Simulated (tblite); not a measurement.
A tight-binding relaxation on `C(C)CPCCCO`.

Computed with GFN2-xTB geometry optimisation, gas phase (tblite 0.8.0). Start geometry: from a force field or distance geometry. A driver script takes a list of jobs; this job's settings line and coordinates (Å) are shown.

Command:
```bash
OMP_NUM_THREADS=1 python probes_run.py task.json out
```

Input:
```
{"job": {"kind": "relax", "xc": "GFN2-xTB", "basis": "xTB"}, "charge": 0, "multiplicity": 1}
C     -3.979600    -0.011200    -0.012300
C     -2.678900     0.368300    -0.704000
C     -1.579100     0.081700     0.299200
P      0.125800     0.489700    -0.368600
C      1.188100    -0.971000     0.038600
C      2.530900    -0.662300     0.580400
C      3.442100     0.157700    -0.274300
O      2.831800     1.380200    -0.505100
H     -4.512800    -0.763700    -0.625300
H     -3.742500    -0.523300     0.960800
H     -4.599800     0.873400     0.229000
H     -2.708100     1.379600    -1.091700
H     -2.551700    -0.357500    -1.533800
H     -1.788800     0.667400     1.216500
H     -1.608000    -0.983400     0.522000
H      0.627000     1.715800     0.228600
H      0.657800    -1.541700     0.836800
H      1.220800    -1.646400    -0.867300
H      2.500000    -0.190400     1.603400
H      3.065000    -1.644600     0.763400
H      4.344100     0.426300     0.354900
H      3.809100    -0.332900    -1.175600
H      3.402000     2.115400    -0.192600
```

Output:
```
step      E/eV     max force
  0    -735.08529    2.902
  1    -735.50553    2.050
  2    -735.71083    1.136
  3    -735.86432    0.826
  4    -735.94017    0.737
  5    -735.99846    0.721
  6    -736.04965    0.538
  7    -736.08973    0.446
  8    -736.11856    0.388
  9    -736.13818    0.369
... (154 lines left out)
164    -736.59639    0.017
165    -736.59647    0.019
166    -736.59654    0.017
167    -736.59660    0.016
168    -736.59665    0.018
169    -736.59671    0.022
170    -736.59677    0.020
171    -736.59682    0.016
172    -736.59687    0.013
173    -736.59691    0.010
```

«max force» is the largest atomic force in eV/Å.

Main results: energy lowered by 34.9 kcal/mol over 173 steps; largest atomic force 0.010 eV/Å at the end.

On an Intel Xeon Platinum 8259CL at 2.50 GHz with one thread (shared host), this took 2.3 s.
Labels such as C1 count atoms from 1, the log's own numbers from 0.
